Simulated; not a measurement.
Question: These are the eigenvalues of the occupied orbitals of an atom or ion with whole-number occupations (hartree). Method: scalar-relativistic Kohn-Sham, SCAN, spin-polarised, spherical densities, finite nucleus; meta-GGA in the generalised Kohn-Sham scheme; Fermi nuclear charge, rms radius of each element as measured or else 0.836 A^(1/3) + 0.57 fm; computed with a radial shooting solver on a logarithmic mesh with Libxc functionals.

1s up: -3429.660
1s down: -3429.659
2s up: -620.3727
2s down: -620.3689
2p up: -529.2235
2p down: -529.2194
3s up: -151.2646
3s down: -151.2624
3p up: -125.1802
3p down: -125.1775
3d up: -99.29086
3d down: -99.28666
4s up: -35.62472
4s down: -35.61759
4p up: -27.04165
4p down: -27.03529
4d up: -17.30867
4d down: -17.30144
4f up: -6.66686
4f down: -6.65837
5s up: -6.65593
5s down: -6.60859
5p up: -4.20613
5p down: -4.15612
5d up: -1.42991
5d down: -1.38844
6s up: -0.72722
6s down: -0.69492
6p up: -0.26760
6p down: -0.23346

Which element is it, and in what charge state? The configuration may be excited. Open shells, if any, are filled with parallel spins first.

Answer: Z = 84, polonium, charge 0: Po in [Xe] 4f14 5d9 6s2 6p5. The list shows which subshells hold electrons but not how many an open one holds; the 1s level, -3429.7 hartree, gives Z - s = 82.8 by -(Z - s)^2/2, which with screening and relativity narrows Z to a few neighbours, and the depths of the outer levels then fix element, charge and occupations together.

Cost: the run behind this needed 0.61 s (wall time) on one thread (processor not recorded).
